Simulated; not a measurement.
Isolated molecules relaxed with PBE0-D4/def2-TZVP; ΔE leaves out vibrations. CCSD(T)/CBS adds triple-zeta CCSD(T) − MP2 to the extrapolated MP2 energy (def2 sets, frozen cores). Each species was taken in one conformer, which may not be the lowest.

Consider the substitution at a C–C bond: `COC(=O)CCO` + `NC=C=O` → `O=C=CNCO` + `COC(C)=O`.

```json
{"species": "`COC(=O)CCO`", "HF/CBS(def2) energy (Eh)": "-380.90676"}
{"species": "`NC=C=O`", "HF/CBS(def2) energy (Eh)": "-206.83905"}
{"species": "`O=C=CNCO`", "HF/CBS(def2) energy (Eh)": "-320.77494"}
{"species": "`COC(C)=O`", "HF/CBS(def2) energy (Eh)": "-266.96261"}
```

**Question.** Work out ΔE.

**Answer.** ΔE = (-320.77494) + (-266.96261) − (-380.90676) − (-206.83905) = 0.00826 Eh = +21.7 kJ/mol. CCSD(T)/CBS gives +29.8 kJ/mol.

Largest T1 diagnostic among the species: 0.015.

In def2-TZVPP, CCSD(T) changes the Hartree–Fock value by +7.2 kJ/mol (the triples alone add +0.6 kJ/mol) and MP2 changes it by +6.7 kJ/mol.

Wall times of runs on species here: CCSD(T)/def2-TZVPP single point (4 runs), 15 s to 4.1 min each. They ran on 2 to 4 threads of various AMD EPYC and Arm Neoverse processors, plus one NVIDIA H100 GPU for one of the runs. Shared hosts and GPUs; development build.
